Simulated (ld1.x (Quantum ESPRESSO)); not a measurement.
# Transferability test, ultrasoft potential for nickel

* Element: Ni
* Generator: ld1.x (Quantum ESPRESSO) 7.5
* Type: ultrasoft
* Functional: LDA (PZ)
* Relativity: scalar-relativistic
* Frozen core: [Ar]
* Valence charge: 10
* Reference configuration: 3d8 4s1.5 4p0.5
* Partial waves: 4s (bound): rcut 1.85, rcutus 2.35 bohr; 4s channel at 1.5 Ry: rcut 1.85, rcutus 2.35 bohr; 4p (bound): rcut 2.70, rcutus 3.65 bohr; 4p channel at 0.2 Ry: rcut 2.70, rcutus 3.65 bohr; 3d (bound): rcut 0.75, rcutus 1.00 bohr; 3d channel at 0.5 Ry: rcut 0.75, rcutus 1.00 bohr
* Local potential: all-electron potential smoothed inside 0.85 bohr (lloc = -1)
* Core correction: none
* Augmentation charge: built from norm-conserving waves at rcut, not smoothed further

Energies are relative to the spin-unpolarised reference configuration 3d8 4s1.5 4p0.5; without spin polarisation the order of configurations can differ from experiment. Not all tests gave a result: test run stopped at test 4 of 9 (negative rho).

Its overlap operator is not positive definite in a basis up to 400 Ry (lowest eigenvalue s -0.07), so the file is unfit for use: the generalised eigenproblem breaks down once the basis is large enough, and its test numbers describe a broken file.

```
valence configuration  charge  ΔE all-electron (eV)  error AE − PS (meV)
          3d8 4s2 4p0       0                -2.298                 +0.3
          3d8 4s1 4p0      +1                 7.302                 -2.5
          3d8 4s0 4p0      +2                24.962                 -7.6
```

Note: ghost state, extra bound levels that the all-electron valence spectrum of the same l lacks: p at -52.2 eV (s not tested). A true bound ghost makes a file unfit for plane-wave use.

The run behind this took 0.96 s of wall time on one thread (processor not recorded).
